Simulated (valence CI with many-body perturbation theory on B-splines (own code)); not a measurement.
Values are calculated unless marked as measured or tabulated.
## Energy levels of Bk64+

Level of theory: configuration interaction combined with many-body perturbation theory (CI+MBPT): five valence electrons over a frozen Dirac-Fock core [Ar] 3d10, radial functions for each j: 11 s, 11 p, 10 d, 8 f, 5 g, 2 h, with the one-electron correlation potential Σ1 (screened to all orders), the two-electron term Σ2, the three-electron term Σ3, Breit, model QED; selected single and double excitations, second order for the rest, scaled by the run's own slope (own B-spline code, finite nucleus).

No measured spectrum was set against this ion. As an estimate, large intervals hold to a few tenths of a per cent, small ones and those within an open d or f shell to about a per cent. Among the levels kept, up to 2100 cm⁻¹ of a level comes from second order outside the variational space, and about a tenth of that is noise between levels of different J, which matters for small intervals.

Levels 1 to 45 of 167, with energies above the lowest level, (4s^2 4p1/2^2 4p3/2) J=3/2. "Leading %" is the weight of the configuration and term that name the level; weights of strongly mixed levels are sums over their largest components and can fall short. In the jj column 3d3/2^4 stands for four electrons in 3d with j = 3/2.

```
No.  Configuration  Term    J  E (eV)  Leading %   Second component      g                      Leading jj
  1         4s²4p³   ²P°  3/2    0.00         49    27 % 4s²4p³ ²D°  1.335      4s^2 4p1/2^2 4p3/2 (100 %)
  2       4s²4p²4d    ²D  3/2  239.19         42   33 % 4s²4p²4d ⁴F  0.783      4s^2 4p1/2^2 4d3/2 (100 %)
  3       4s²4p²4d    ²D  5/2  333.22         35   19 % 4s²4p²4d ⁴D  1.195       4s^2 4p1/2^2 4d5/2 (99 %)
  4         4s²4p³   ⁴S°  3/2  405.16         55    44 % 4s²4p³ ²D°  1.458      4s^2 4p1/2 4p3/2^2 (100 %)
  5         4s²4p³   ²D°  5/2  412.79         99                     1.189       4s^2 4p1/2 4p3/2^2 (99 %)
  6         4s²4p³   ²P°  1/2  423.04         99                     0.651       4s^2 4p1/2 4p3/2^2 (99 %)
  7          4s4p⁴    ⁴P  5/2  570.19         67      30 % 4s4p⁴ ²D  1.461       4s 4p1/2^2 4p3/2^2 (97 %)
  8          4s4p⁴    ²S  1/2  592.86         61      24 % 4s4p⁴ ⁴P  2.027       4s 4p1/2^2 4p3/2^2 (94 %)
  9       4s²4p²4f   ²F°  5/2  593.76         41  30 % 4s²4p²4f ⁴G°  0.846       4s^2 4p1/2^2 4f5/2 (99 %)
 10          4s4p⁴    ²P  3/2  594.74         46      32 % 4s4p⁴ ²D  1.177       4s 4p1/2^2 4p3/2^2 (89 %)
 11       4s²4p²4f   ²F°  7/2  622.69         37  17 % 4s²4p²4f ⁴F°  1.136       4s^2 4p1/2^2 4f7/2 (99 %)
 12       4s²4p²4d    ⁴F  5/2  642.59         46   45 % 4s²4p²4d ²F  0.959   4s^2 4p1/2 4p3/2 4d3/2 (99 %)
 13       4s²4p²4d    ⁴F  3/2  643.96         39   26 % 4s²4p²4d ⁴D  0.893   4s^2 4p1/2 4p3/2 4d3/2 (98 %)
 14       4s²4p²4d    ⁴D  1/2  643.99         80   15 % 4s²4p²4d ²P  0.190   4s^2 4p1/2 4p3/2 4d3/2 (99 %)
 15       4s²4p²4d    ²G  7/2  650.80         55   25 % 4s²4p²4d ²F  1.015   4s^2 4p1/2 4p3/2 4d3/2 (99 %)
 16       4s²4p²4d    ²D  5/2  672.65         38   24 % 4s²4p²4d ²F  1.147   4s^2 4p1/2 4p3/2 4d3/2 (97 %)
 17       4s²4p²4d    ²D  3/2  676.07         35   26 % 4s²4p²4d ²P  1.190   4s^2 4p1/2 4p3/2 4d3/2 (91 %)
 18       4s²4p²4d    ²P  1/2  677.16         39   33 % 4s²4p²4d ⁴P  1.682   4s^2 4p1/2 4p3/2 4d3/2 (95 %)
 19       4s²4p²4d    ⁴D  7/2  725.31         48   36 % 4s²4p²4d ⁴F  1.306  4s^2 4p1/2 4p3/2 4d5/2 (100 %)
 20       4s²4p²4d    ²G  9/2  734.20         64   35 % 4s²4p²4d ⁴F  1.180  4s^2 4p1/2 4p3/2 4d5/2 (100 %)
 21       4s²4p²4d    ²P  3/2  735.67         47   23 % 4s²4p²4d ⁴P  1.329   4s^2 4p1/2 4p3/2 4d5/2 (98 %)
 22       4s²4p²4d    ²F  5/2  738.51         38   26 % 4s²4p²4d ²D  1.110   4s^2 4p1/2 4p3/2 4d5/2 (98 %)
 23       4s²4p²4d    ⁴P  5/2  752.46         40   38 % 4s²4p²4d ²D  1.289   4s^2 4p1/2 4p3/2 4d5/2 (97 %)
 24       4s²4p²4d    ²F  7/2  754.74         66   17 % 4s²4p²4d ⁴F  1.133   4s^2 4p1/2 4p3/2 4d5/2 (98 %)
 25       4s²4p²4d    ²D  3/2  758.55         60   22 % 4s²4p²4d ²P  0.935   4s^2 4p1/2 4p3/2 4d5/2 (99 %)
 26       4s²4p²4d    ²P  1/2  760.54         55   37 % 4s²4p²4d ²S  1.214   4s^2 4p1/2 4p3/2 4d5/2 (98 %)
 27        4s4p³4d   ⁴D°  5/2  806.26         29   17 % 4s4p³4d ⁶D°  1.246   4s 4p1/2^2 4p3/2 4d3/2 (98 %)
 28        4s4p³4d   ⁴D°  3/2  807.13         29   21 % 4s4p³4d ⁶D°  1.255   4s 4p1/2^2 4p3/2 4d3/2 (98 %)
 29        4s4p³4d   ⁴P°  1/2  807.63         47   26 % 4s4p³4d ⁶D°  2.316   4s 4p1/2^2 4p3/2 4d3/2 (98 %)
 30        4s4p³4d   ²F°  7/2  814.30         24   23 % 4s4p³4d ⁴F°  1.227   4s 4p1/2^2 4p3/2 4d3/2 (96 %)
 31        4s4p³4d   ²D°  3/2  827.59         20   11 % 4s4p³4d ⁴D°  1.047   4s 4p1/2^2 4p3/2 4d3/2 (78 %)
 32         4s²4p³   ²P°  3/2  829.88         43    23 % 4s²4p³ ²D°  1.271             4s^2 4p3/2^3 (84 %)
 33        4s4p³4d   ²F°  5/2  835.59         35   21 % 4s4p³4d ⁴G°  0.924   4s 4p1/2^2 4p3/2 4d3/2 (95 %)
 34        4s4p³4d   ⁴D°  1/2  836.36         45   29 % 4s4p³4d ²P°  0.543   4s 4p1/2^2 4p3/2 4d3/2 (95 %)
 35        4s4p³4d   ⁴F°  9/2  887.27         50   26 % 4s4p³4d ⁶D°  1.336   4s 4p1/2^2 4p3/2 4d5/2 (98 %)
 36       4s²4p4d²   ⁴G°  5/2  887.78         49  35 % 4s²4p4d² ²F°  0.758       4s^2 4p1/2 4d3/2^2 (95 %)
 37        4s4p³4d   ⁴D°  5/2  901.32         29   20 % 4s4p³4d ⁴P°  1.368   4s 4p1/2^2 4p3/2 4d5/2 (97 %)
 38        4s4p³4d   ²F°  7/2  908.49         31   18 % 4s4p³4d ⁴D°  1.257   4s 4p1/2^2 4p3/2 4d5/2 (94 %)
 39        4s4p³4d   ²D°  3/2  910.10         35   17 % 4s4p³4d ⁴D°  1.114   4s 4p1/2^2 4p3/2 4d5/2 (92 %)
 40       4s²4p4d²   ²P°  1/2  914.73         46  36 % 4s²4p4d² ⁴D°  0.643       4s^2 4p1/2 4d3/2^2 (95 %)
 41        4s4p³4d   ⁴D°  7/2  918.34         31   27 % 4s4p³4d ²F°  1.204   4s 4p1/2^2 4p3/2 4d5/2 (93 %)
 42       4s²4p4d²   ²D°  3/2  921.57         38  31 % 4s²4p4d² ⁴F°  0.804       4s^2 4p1/2 4d3/2^2 (90 %)
 43        4s4p³4d   ²P°  1/2  925.91         49   31 % 4s4p³4d ⁴D°  0.703   4s 4p1/2^2 4p3/2 4d5/2 (97 %)
 44        4s4p³4d   ²P°  3/2  929.44         30   13 % 4s4p³4d ⁴P°  1.331   4s 4p1/2^2 4p3/2 4d5/2 (92 %)
 45        4s4p³4d   ²D°  5/2  932.97         33   22 % 4s4p³4d ²F°  1.101   4s 4p1/2^2 4p3/2 4d5/2 (92 %)
```

Where two levels of one J and parity lie close, their mixing, g and order are uncertain.

The ionisation energy to 4s²4p² ³P0 of the next ion comes out as 4446.8 eV (NIST: 4445 ± 24 eV (theoretical)). All 167 levels together are meant to be complete up to 1321.63 eV.

The calculation behind this took 4.8 min (wall time) on one thread of Arm Neoverse V1. The host was shared with other jobs.
